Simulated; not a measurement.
Two structures of CH6ClFGe, closed shell, reached by relaxing down either side of one saddle point (PBE0-D4/def2-TZVP). Energies are electronic, without zero-point energy. Computed with an electronic-structure code (basis: def2-TZVPP and def2-QZVPP); correlated methods freeze the cores. Filled d shells of the heavier atoms are correlated. The def2 sets are not built for correlating such inner shells, so the correlated values are less sure here. Extrapolation: Hartree–Fock as exp(−7.88 √X), correlation as X^−2.97. First:

| atom | x (Å) | y (Å) | z (Å) |
| --- | --- | --- | --- |
| Ge1 | -1.0666 | -0.2685 | -0.2905 |
| Cl2 | 0.1432 | -0.7208 | -2.0645 |
| H3 | -2.1165 | -1.3868 | -0.2598 |
| H4 | -1.7027 | 1.0944 | -0.5868 |
| C5 | 0.1360 | -0.2672 | 1.2243 |
| H6 | 1.5472 | 0.8331 | -1.5176 |
| F7 | 1.9730 | 1.5129 | -1.0398 |
| H8 | -0.4230 | -0.0419 | 2.1346 |
| H9 | 0.6047 | -1.2458 | 1.3266 |
| H10 | 0.9048 | 0.4905 | 1.0735 |

Second:

```
10
angstrom
Ge -0.9765 0.6330 -0.0948
Cl 2.1280 -1.3935 -1.9320
H -2.1119 -0.2092 -0.6924
H -1.4448 2.0382 0.3082
C 0.0779 -0.2788 1.2425
H 1.3658 -0.3484 -1.8772
F 0.1194 0.9208 -1.4546
H -0.5411 -0.5108 2.1113
H 0.4764 -1.2060 0.8301
H 0.9069 0.3547 1.5587
```

**Question.** Which bonds change from the first to the second?

**Answer.** CH₅ClGe ([CH3][GeH2][Cl]) + HF → CH₅FGe ([CH3][GeH2][F]) + HCl; bonds formed: Ge1–F7, Cl2–H6; bonds broken: Ge1–Cl2, H6–F7.

**Question.** Give the saddle point's structure and its height above each. (Judge from chemistry; the value comes from the calculation.)

**Answer.** By the calculation: 131.0 kJ/mol above the first and 111.7 kJ/mol above the second (CCSD(T) at an estimated basis limit (MP2 extrapolated from triple and quadruple zeta, plus CCSD(T) − MP2 in triple zeta)).
```json
{"atom": "Ge1", "x (Å)": "-0.6993", "y (Å)": "0.2044", "z (Å)": "-0.3019"}
{"atom": "Cl2", "x (Å)": "1.0205", "y (Å)": "-1.1836", "z (Å)": "-1.6602"}
{"atom": "H3", "x (Å)": "-1.7213", "y (Å)": "-0.6815", "z (Å)": "-1.0185"}
{"atom": "H4", "x (Å)": "-1.3287", "y (Å)": "1.6024", "z (Å)": "-0.1215"}
{"atom": "C5", "x (Å)": "0.1326", "y (Å)": "-0.3779", "z (Å)": "1.3397"}
{"atom": "H6", "x (Å)": "1.0731", "y (Å)": "0.4876", "z (Å)": "-1.7530"}
{"atom": "F7", "x (Å)": "0.6371", "y (Å)": "1.3723", "z (Å)": "-1.4293"}
{"atom": "H8", "x (Å)": "-0.5060", "y (Å)": "-0.1003", "z (Å)": "2.1811"}
{"atom": "H9", "x (Å)": "0.2994", "y (Å)": "-1.4525", "z (Å)": "1.3187"}
{"atom": "H10", "x (Å)": "1.0927", "y (Å)": "0.1291", "z (Å)": "1.4448"}
```

No T1 diagnostic of these runs exceeds 0.012.

Labels in which every atom is bracketed show which atoms are joined, not bond orders.

For scale, one of the runs: CCSD(T)/def2-TZVPP, 236 basis functions, launched by `dft run in.yaml --threads 8 --pin off --events-out ev --progress --plain --max-ram 19148MiB`. Time: 99 s of wall clock on 8 CPU threads of an Arm Neoverse V1; the host was shared. Peak host memory: 4.4 GiB.
